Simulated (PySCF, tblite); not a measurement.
Isomers of C5H10F2SSi, one GFN2-xTB conformer each. Single-point energies are computed at PBE0/pcSseg-1 (PySCF, gas phase, no added dispersion term), electronic only.

Question: Rank them by PBE0/pcSseg-1 energy, lowest first (kcal/mol).
A. `[CH2:1]=[C:2]([CH3:3])[Si@@H:4]([SH:5])[C:6]([CH3:7])([F:8])[F:9]` with C1–C2–Si4–S5 -119°, C2–Si4–S5–H 74°, C2–Si4–C6–C7 179°
B. `[CH3:1][S:2][SiH2:3]/[C:4]([CH2:5][F:6])=[C:7](/[CH3:8])[F:9]` with C1–S2–Si3–C4 -57°, S2–Si3–C4–C5 -84°, Si3–C4–C5–F6 -127°
C. `[CH3:1][C:2]([F:3])([F:4])[Si@@H:5]([SH:6])[CH:7]1[CH2:8][CH2:9]1` with C1–C2–Si5–S6 68°, C2–Si5–S6–H 40°, C2–Si5–C7–C8 168°

Answer: A (0.0), C (2.9), B (11.2).

As drawn, the lowest has an S–H bond and two fluorines on one carbon, which the highest lacks. GFN2-xTB itself gives, in the same order: 5.9, 2.1, 0.0. GFN2-xTB puts CS[SiH2]/C(CF)=C(/C)F lowest instead; measured from each level's own lowest isomer, the values differ by up to 11.2 kcal/mol (CS[SiH2]/C(CF)=C(/C)F: 0.0 against 11.2).

Question: Which frontier levels, dipoles and rotational constants go with these structures?

Answer: 
| SMILES | HOMO (eV, PBE0/pcSseg-1) | LUMO (eV) | dipole (D) | A, B, C (MHz) |
| --- | --- | --- | --- | --- |
| C=C(C)[Si@@H](S)C(C)(F)F | -7.49 | -0.55 | 0.60 | 1348, 966.1, 671.8 |
| CC(F)(F)[Si@@H](S)C1CC1 | -7.55 | 0.17 | 0.74 | 1486, 865.4, 661.7 |
| CS[SiH2]/C(CF)=C(/C)F | -6.79 | -0.81 | 2.13 | 1566, 736.4, 603.2 |

Question: What happens when harmonic zero-point energies from GFN2-xTB frequencies are added?

Answer: 
```tsv
SMILES	ZPE (kcal/mol)	electronic (kcal/mol)	with ZPE (kcal/mol)
C=C(C)[Si@@H](S)C(C)(F)F	84.8	0.0	0.0
CC(F)(F)[Si@@H](S)C1CC1	85.9	2.9	4.1
CS[SiH2]/C(CF)=C(/C)F	85.3	11.2	11.8
```

The zero-point energies span 1.1 kcal/mol. The order is unchanged.

Wall times with 19 atoms in the input: PBE0/pcSseg-1 NMR shielding in PySCF (3 runs), 49 to 55 s each. They ran on one thread of Arm Neoverse V1. The hosts were shared with other jobs.
